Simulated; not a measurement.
Species: the radon ion Rn58+. Configuration: [Ar] 3d10.

All-electron calculation, non-relativistic Kohn-Sham, LB94 model potential, spin-polarised, spherical densities, point nucleus; relativity is left out, which matters for an element this heavy. Program: a radial shooting solver on a logarithmic mesh with Libxc functionals.

Energy parts (eV):
part                   energy
kinetic             520743.63
electron-nucleus  -1118736.51
Hartree              84546.90
(The LB94 potential has no energy functional, so no total or exchange-correlation energy is given.)

Orbitals (lengths in bohr, moments of r in powers of bohr; <r^-3> diverges for s and p1/2):
orbital  occ.  eigenvalue (eV)      <r>       <r^4>  <r^-3>
1s          2        -90926.09  0.01758   4.285e-07       -
2s          2        -18302.74  0.07355  0.00006691       -
2p          6        -17804.21  0.06204  0.00004152   23000
3s          2        -6828.519   0.1805    0.001994       -
3p          6        -6594.612   0.1710    0.001720    5375
3d         10        -6167.725   0.1480    0.001083   973.9
4s          0        -3558.798   0.3413     0.02341       -
4p          0        -3456.741   0.3352     0.02244    1979

The highest occupied level is 3d at -6167.7 eV. The density falls to 0.001 e/bohr^3 at r = 0.56 bohr. Summed over all electrons, <r^2> = 0.5712 bohr^2, which gives a Langevin (diamagnetic) susceptibility term of -0.452 x 10^-6 cm^3/mol. The electron density at the nucleus is 4.557e+05 e/bohr^3. For comparison, the ionisation energy in NIST's Atomic Spectra Database is 6169 eV (theoretical). In exact Kohn-Sham theory the highest level is minus the ionisation energy, but local and semilocal functionals leave it too shallow, through self-interaction and a potential that decays too fast; potentials with the right tail come closer.

Time and hardware: the run behind this needed 0.16 s of wall time on one thread (processor not recorded).
